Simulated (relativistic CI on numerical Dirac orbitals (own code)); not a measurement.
# Line list: Electric-dipole lines, Rn46+

Method of calculation: Dirac-Coulomb-Breit CI, orbitals from a KLI potential per configuration, QED by a radiative potential, unscaled Slater integrals (own radial code, finite nucleus).

Configurations in the expansion (outside the closed core [Ar] 3d10): 4s²4p⁶4d⁴, 4s²4p⁶4d³4f, 4s²4p⁵4d⁵, 4s²4p⁵4d⁴4f, 4s4p⁶4d⁵, 4s4p⁶4d⁴4f, 4s²4p⁶4d³5s, 4s²4p⁶4d²4f5s, 4s²4p⁶4d³5p, 4s²4p⁶4d³5d, 4s²4p⁵4d⁴5s, 4p⁶4d⁵4f, 4s²4p⁶4d³5f, 4s4p⁶4d³4f5s, 4s²4p⁶4d²5s5p, 4s²4p⁶4d³6s, 4s²4p⁶4d³6p, 4p⁶4d⁵5p, 4p⁶4d⁶, 4p⁵4d⁷, 4p⁵4d⁶4f, 4s²4p⁶4d²5s², 4s²4p⁶4d4f5s², 4s²4p⁵4d²4f5s², 4s4p⁶4d²4f5s². Double excitations out of closed p, d and f shells are left out; levels of such configurations are missing from the list, as are those of other unlisted configurations, and high levels can miss mixing partners. These lack a partner that the ground configuration has and come out too high: 4s²4p⁵4d⁴5s.

```csv
λ vac (nm),Lower,Upper,A (s⁻¹),log gf,S velocity/length
2.7941,4s²4p⁶4d⁴ ⁵D1 [2],4s²4p⁵4d⁵ ⁵P°2 [381],2.30e+12,0.13,0.87
2.8117,4s²4p⁶4d⁴ ³F4 [3],4s²4p⁵4d⁵ ³D°3 [382],5.80e+12,0.68,0.87
2.8313,4s²4p⁶4d⁴ ³F3 [5],4s²4p⁵4d⁵ ³D°3 [382],2.68e+12,0.35,0.82
2.8449,4s²4p⁶4d⁴ ⁵D2 [4],4s²4p⁵4d⁵ ⁵P°2 [381],3.62e+12,0.34,0.83
2.8548,4s²4p⁶4d⁴ ³F3 [5],4s²4p⁵4d⁵ ⁵P°2 [381],2.92e+12,0.25,0.86
2.8810,4s²4p⁶4d⁴ ³H4 [8],4s²4p⁵4d⁵ ³H°5 [393],1.69e+12,0.36,0.85
2.8968,4s²4p⁶4d⁴ ³G4 [14],4s²4p⁵4d⁵ ³G°4 [398],3.35e+12,0.58,0.87
2.9002,4s²4p⁶4d⁴ ³H5 [10],4s²4p⁵4d⁵ ³H°5 [393],2.26e+12,0.50,0.86
2.9082,4s²4p⁶4d⁴ ¹I6 [11],4s²4p⁵4d⁵ ³H°6 [394],3.97e+12,0.82,0.85
2.9138,4s²4p⁶4d⁴ ³H5 [10],4s²4p⁵4d⁵ ³G°4 [389],2.08e+12,0.38,0.89
2.9188,4s²4p⁶4d⁴ ³H4 [8],4s²4p⁵4d⁵ ³D°3 [388],2.61e+12,0.37,0.87
3.7483,4s²4p⁶4d⁴ ³F4 [3],4s²4p⁶4d³4f ³H°4 [218],1.28e+12,0.39,0.83
3.7583,4s²4p⁶4d⁴ ⁵D1 [2],4s²4p⁶4d³4f ³P°2 [196],1.43e+12,0.18,0.83
3.7630,4s²4p⁶4d⁴ ⁵D2 [4],4s²4p⁶4d³4f ³F°3 [219],1.81e+12,0.43,0.84
3.7733,4s²4p⁶4d⁴ ³P0 [1],4s²4p⁶4d³4f ³D°1 [100],4.91e+12,0.50,0.81
3.7769,4s²4p⁶4d⁴ ⁵D2 [7],4s²4p⁶4d³4f ⁵D°2 [302],1.73e+12,0.27,0.83
3.7798,4s²4p⁶4d⁴ ⁵D2 [4],4s²4p⁶4d³4f ³F°2 [214],2.12e+12,0.36,0.82
3.7799,4s²4p⁶4d⁴ ³H4 [8],4s²4p⁶4d³4f ³G°4 [306],2.00e+12,0.59,0.82
3.7804,4s²4p⁶4d⁴ ³F3 [5],4s²4p⁶4d³4f ³F°3 [219],2.24e+12,0.53,0.82
3.7833,4s²4p⁶4d⁴ ³F3 [5],4s²4p⁶4d³4f ³H°4 [218],3.29e+12,0.80,0.85
3.7878,4s²4p⁶4d⁴ ³F4 [3],4s²4p⁶4d³4f ¹H°5 [205],4.01e+12,0.98,0.88
3.7883,4s²4p⁶4d⁴ ³H4 [8],4s²4p⁶4d³4f ³I°5 [305],1.55e+12,0.56,0.89
3.7995,4s²4p⁶4d⁴ ⁵D2 [7],4s²4p⁶4d³4f ⁵P°1 [300],3.87e+12,0.40,0.81
3.8008,4s²4p⁶4d⁴ ⁵D2 [4],4s²4p⁶4d³4f ³D°1 [209],3.54e+12,0.36,0.81
3.8014,4s²4p⁶4d⁴ ⁵D1 [2],4s²4p⁶4d³4f ⁵P°1 [184],3.05e+12,0.30,0.81
3.8037,4s²4p⁶4d⁴ ³H5 [10],4s²4p⁶4d³4f ³I°6 [308],3.06e+12,0.94,0.90
3.8173,4s²4p⁶4d⁴ ³F3 [13],4s²4p⁶4d³4f ³H°4 [320],1.35e+12,0.42,0.86
3.8174,4s²4p⁶4d⁴ ³F4 [3],4s²4p⁶4d³4f ³F°4 [198],3.46e+12,0.83,0.79
3.8175,4s²4p⁶4d⁴ ⁵D2 [4],4s²4p⁶4d³4f ³D°3 [203],1.04e+12,0.20,0.83
3.8190,4s²4p⁶4d⁴ ¹I6 [11],4s²4p⁶4d³4f ¹K°7 [310],3.91e+12,1.11,0.92
3.8216,4s²4p⁶4d⁴ ³H5 [10],4s²4p⁶4d³4f ³I°5 [305],1.12e+12,0.43,0.80
3.8235,4s²4p⁶4d⁴ ¹I6 [11],4s²4p⁶4d³4f ³I°6 [308],1.35e+12,0.58,0.83
3.8244,4s²4p⁶4d⁴ ³G4 [14],4s²4p⁶4d³4f ³H°5 [319],2.87e+12,0.84,0.85
3.8697,4s²4p⁶4d⁴ ¹D2 [18],4s²4p⁶4d³4f ³G°3 [345],2.27e+12,0.55,0.82
3.8724,4s²4p⁶4d⁴ ³F4 [17],4s²4p⁶4d³4f ¹H°5 [332],1.30e+12,0.51,0.88
3.8743,4s²4p⁶4d⁴ ³F2 [16],4s²4p⁶4d³4f ³D°3 [329],1.91e+12,0.48,0.84
3.9026,4s²4p⁶4d⁴ ³F4 [17],4s²4p⁶4d³4f ³F°4 [328],1.59e+12,0.51,0.80
3.9055,4s²4p⁶4d⁴ ⁵D4 [20],4s²4p⁶4d³4f ³G°4 [356],1.78e+12,0.56,0.82
3.9373,4s²4p⁶4d⁴ ³G5 [23],4s²4p⁶4d³4f ³H°6 [360],1.83e+12,0.74,0.92
3.9407,4s²4p⁶4d⁴ ³H6 [24],4s²4p⁶4d³4f ³I°7 [361],2.77e+12,0.99,0.94
3.9456,4s²4p⁶4d⁴ ³D3 [26],4s²4p⁶4d³4f ¹G°4 [366],2.30e+12,0.68,0.86
3.9583,4s²4p⁶4d⁴ ³G5 [23],4s²4p⁶4d³4f ³G°5 [355],1.74e+12,0.65,0.81
3.9604,4s²4p⁶4d⁴ ¹G4 [30],4s²4p⁶4d³4f ¹H°5 [372],2.62e+12,0.83,0.88
4.0440,4s²4p⁶4d⁴ ¹I6 [11],4s²4p⁶4d³4f ³H°6 [269],7.84e+11,0.40,0.80
4.4307,4s²4p⁶4d⁴ ¹I6 [11],4s²4p⁵4d⁵ ³G°5 [185],7.66e+11,0.39,0.86
```

Terms are leading LS components. Brackets give the number of a level in order of energy, since labels repeat. The list gives strong lines, with weight on those to low levels, among the lowest 400 of 8791 levels, so that lines to higher ones, which can be the strongest, are missing. Levels whose partners in the same complex of configurations lie outside the list can be far off, and so can their lines. Rates are taken at the computed energies, electric ones in the length gauge. A velocity-to-length ratio far from 1 marks an uncertain rate.

At this charge energies of transitions that change n are usually good to better than 1 %, and those within a shell (Δn = 0) to a few per cent.

LS names give the leading component of a level, which can be under half, so a name can repeat, a term be missing and a line seem to break the LS rules.

Timing: the calculation behind this needed 18 s of wall time on one thread of Arm Neoverse N1. The host was shared with other jobs, which can slow a run.
